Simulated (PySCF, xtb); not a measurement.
Be(I)(Et) (C2H5BeI), SMILES C[CH2][Be][I].

GFN2-xTB (xtb 6.7.1) at its own geometry gives an orbital gap of 5.14 eV and a dipole moment of 3.95 D.

Coordinates come from a PBE-D3(BJ)/def2-SVP optimisation. The def2 effective core potentials stand for the cores of I; spin–orbit coupling is left out. One conformer was computed; it need not be the lowest.

What does PySCF with PBE0/def2-TZVPD give? (An estimate is asked for; the answer gives what the named calculation found.)

gap 7.35 eV (levels -7.91 and -0.56 eV), dipole 1.01 D.
